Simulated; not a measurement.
Results of a calculation; reference values are marked as such.
Species: Es26+. Configuration: [Xe] 4f14 5d5 (the NIST ground configuration).

Code: a radial shooting solver on a logarithmic mesh with Libxc functionals. Model: scalar-relativistic Kohn-Sham, LB94 model potential, spin-polarised, spherical densities, finite nucleus; open shells are filled with parallel spins first (spin-orbit coupling, left out, can overturn this in heavy ions); Fermi nuclear charge, rms radius 5.85 fm (estimated from 0.836 A^(1/3) + 0.57 fm).

Energy parts (eV):
| part | energy |
|---|---|
| kinetic | 1112803.36 |
| electron-nucleus | -2295603.42 |
| Hartree | 284217.99 |
(The LB94 potential has no energy functional, so no total or exchange-correlation energy is given.)

Orbitals (lengths in bohr, moments of r in powers of bohr; <r^-3> diverges for s and p1/2):
| orbital | occ. | eigenvalue (eV) | <r^-3> | <r> |
|---|---|---|---|---|
| 1s up | 1 | -140107.5 | - | 0.01218 |
| 1s down | 1 | -140107.6 | - | 0.01218 |
| 2s up | 1 | -27555.00 | - | 0.05107 |
| 2s down | 1 | -27554.49 | - | 0.05106 |
| 2p up | 3 | -22392.62 | 65710 | 0.04864 |
| 2p down | 3 | -22392.20 | 65720 | 0.04864 |
| 3s up | 1 | -7640.167 | - | 0.1320 |
| 3s down | 1 | -7639.455 | - | 0.1320 |
| 3p up | 3 | -6230.974 | 16430 | 0.1378 |
| 3p down | 3 | -6230.322 | 16420 | 0.1378 |
| 3d up | 5 | -5143.508 | 1698 | 0.1259 |
| 3d down | 5 | -5142.350 | 1698 | 0.1259 |
| 4s up | 1 | -2523.498 | - | 0.2831 |
| 4s down | 1 | -2522.078 | - | 0.2832 |
| 4p up | 3 | -2063.504 | 4514 | 0.3076 |
| 4p down | 3 | -2062.539 | 4504 | 0.3078 |
| 4d up | 5 | -1648.304 | 434.7 | 0.3167 |
| 4d down | 5 | -1647.568 | 433.7 | 0.3170 |
| 4f up | 7 | -1227.903 | 101.6 | 0.3045 |
| 4f down | 7 | -1227.345 | 101.4 | 0.3048 |
| 5s up | 1 | -1066.978 | - | 0.5565 |
| 5s down | 1 | -1066.766 | - | 0.5547 |
| 5p up | 3 | -907.8565 | 1334 | 0.6161 |
| 5p down | 3 | -906.2663 | 1354 | 0.6137 |
| 5d up | 5 | -751.9254 | 121.2 | 0.6730 |
| 5d down | 0 | -749.3790 | 123.4 | 0.6703 |

The highest occupied level is 5d up at -751.93 eV. The electron density at the nucleus is 1.258e+07 e/bohr^3 (large components only).

The calculation behind this needed 0.35 s of wall time on one thread (processor not recorded).
